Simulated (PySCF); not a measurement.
Symmetry of computed structures. Level of theory: PBE0-D3(BJ)/def2-SVP geometry optimisation, gas phase in PySCF. The symmetry is that of the one conformer found, every atom within 0.08 Å of its image; none is proved a minimum here. Atoms past krypton carry def2 core potentials.

(1) Point group, rotor type and polarity of `FC(F)(F)/C=C1C=C/1Cl`?

(2) `ClBCl`: symmetry, top, dipole?

(3) What symmetry has `[cH:1]1[cH:2][cH:3][s+:4][cH:5][cH:6]1` (charge +1)?

(4) Rh(CO)4, `[O+]#[C-]->[Rh](<-[C-]#[O+])(<-[C-]#[O+])<-[C-]#[O+]` [radical]: symmetry, top, dipole?

(5) Point group, rotor type and polarity of `[CH3:1][C:2](=[O:3])[O:4][C@@H:5]1[CH:6]=[CH:7][C:8](=[O:9])[CH2:10]1` with C1–C2–O4–C5 -178°, C2–O4–C5–C6 -78°?

(6) `[Cl:1][B:2]([Cl:3])[CH2:4][CH2:5][I:6]` with Cl1–B2–C4–C5 26°, B2–C4–C5–I6 68°: symmetry, top, dipole?

## Answers

(1) Cs; asymmetric top; symmetry number 1; 2 operations, which sort the 11 atoms into 10 sets; dipole 4.33 D, in the ab plane, which is the mirror; A, B, C = 2673, 781.1, 675.0 MHz.

(2) C2v; near-prolate asymmetric top; symmetry number 2; 4 operations, which sort the 4 atoms into 3 sets; dipole 0.37 D, along b, the twofold axis.

(3) C2v; asymmetric top; symmetry number 2; 4 operations, which sort the 11 atoms into 7 sets; dipole about the centre of mass 1.27 D, along a, the twofold axis; heavy atoms equivalent by symmetry: C2/C6, C3/C5.

(4) D4h; oblate symmetric top; symmetry number 8; 16 operations, which sort the 9 atoms into 3 sets; dipole forbidden by symmetry (computed 0.00 D); A, B, C = 1300, 1298, 649.6 MHz.

(5) C1; near-prolate asymmetric top; symmetry number 1; this conformer is chiral (no improper operation); dipole 2.69 D.

(6) C1; near-prolate asymmetric top; symmetry number 1; this conformer is chiral (no improper operation); dipole 2.16 D; A, B, C = 2263, 525.9, 491.4 MHz.

Caution for open-shell metal species: one SCF solution and one stationary point were followed, and a lower state or a bent or distorted shape isn't ruled out.

Timing: 6 timed runs behind this (PBE0-D3(BJ)/def2-SVP geometry optimisation; inputs of 4 to 18 atoms) took 5.4 s to 9.9 min of wall time each (median 81 s), on one thread of Intel Xeon 6975P-C (where recorded). Some hosts were shared, so the times are rough.
